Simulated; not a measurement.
The einsteinium ion Es+, configuration [Rn] 5f11 7s1 (the NIST ground configuration). Calculated with a radial shooting solver on a logarithmic mesh with Libxc functionals: scalar-relativistic Kohn-Sham, PBE, spin-polarised, spherical densities, finite nucleus; open shells are filled with parallel spins first (spin-orbit coupling, left out, can overturn this in heavy ions); Fermi nuclear charge, rms radius 5.85 fm (estimated from 0.836 A^(1/3) + 0.57 fm); hard spherical wall at 15 bohr.

Normalised radial functions P(r) = r R(r), r in bohr:

r,5f down,6d up
0.002897,0.0000,0.0001
0.00399,0.0000,0.0003
0.005495,0.0000,0.0007
0.007567,0.0001,0.0017
0.01034,0.0002,0.0036
0.01424,0.0007,0.0079
0.01961,0.0022,0.0164
0.02678,0.0064,0.0316
0.03689,0.0178,0.0566
0.0508,0.0458,0.0890
0.06995,0.1070,0.1145
0.09556,0.2160,0.1027
0.1316,0.3736,0.0234
0.1812,0.5082,-0.1012
0.2476,0.4779,-0.1604
0.341,0.1570,-0.0493
0.4696,-0.3896,0.1666
0.6466,-0.8657,0.2415
0.8834,-0.9996,0.0465
1.217,-0.8245,-0.2872
1.675,-0.5378,-0.5363
2.289,-0.2953,-0.6075
3.152,-0.1341,-0.5291
4.341,-0.0485,-0.3579
5.978,-0.0122,-0.1769
8.167,-0.0020,-0.0578
11.25,-0.0002,-0.0096

5f down: eigenvalue -10.272 eV, 1 radial node at r = 0.377 bohr, <r> = 1.16 bohr, 90 % of the charge inside 1.89 bohr. 6d up (empty): eigenvalue -6.724 eV, 3 radial nodes at r = 0.140, 0.368, 0.926 bohr, <r> = 3.01 bohr, 90 % of the charge inside 4.76 bohr.

Cost: the run behind this took 0.4 s of wall time on one thread (processor not recorded).
